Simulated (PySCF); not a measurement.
Computed IR spectrum (relative IR intensity) of a molecule C4H8BN. Geometry: PBE-D3(BJ)/def2-SVP. One conformer was computed; it need not be the lowest. Method: PBE-D3(BJ)/def2-SVP in PySCF. Frequencies are harmonic and unscaled.

| ν (cm⁻¹) | relative intensity |
|---|---|
| 21 | 2.4 |
| 160 | 7.7 |
| 177 | 5.8 |
| 206 | 13 |
| 310 | 6.5 |
| 365 | 17 |
| 509 | 32 |
| 558 | 12 |
| 699 | 41 |
| 751 | 5.4 |
| 789 | 6.9 |
| 814 | 45 |
| 869 | 37 |
| 950 | 66 |
| 1002 | 33 |
| 1031 | 14 |
| 1065 | 48 |
| 1110 | 44 |
| 1182 | 12 |
| 1242 | 33 |
| 1285 | 80 |
| 1330 | 100 |
| 1343 | 67 |
| 1379 | 23 |
| 1385 | 16 |
| 1410 | 37 |
| 1420 | 20 |
| 1486 | 16 |
| 2962 | 3.5 |
| 2969 | 56 |
| 3036 | 12 |
| 3055 | 45 |
| 3067 | 44 |
| 3077 | 31 |
| 3089 | 44 |

**Question.** Identify the compound among the candidates.
(A) CB1C=N[C@H]1C
(B) C=C1CB(N)C1
(C) C=C=CB(C)N
(D) CB1C=CCN1

**Answer.** A, CB1C=N[C@H]1C
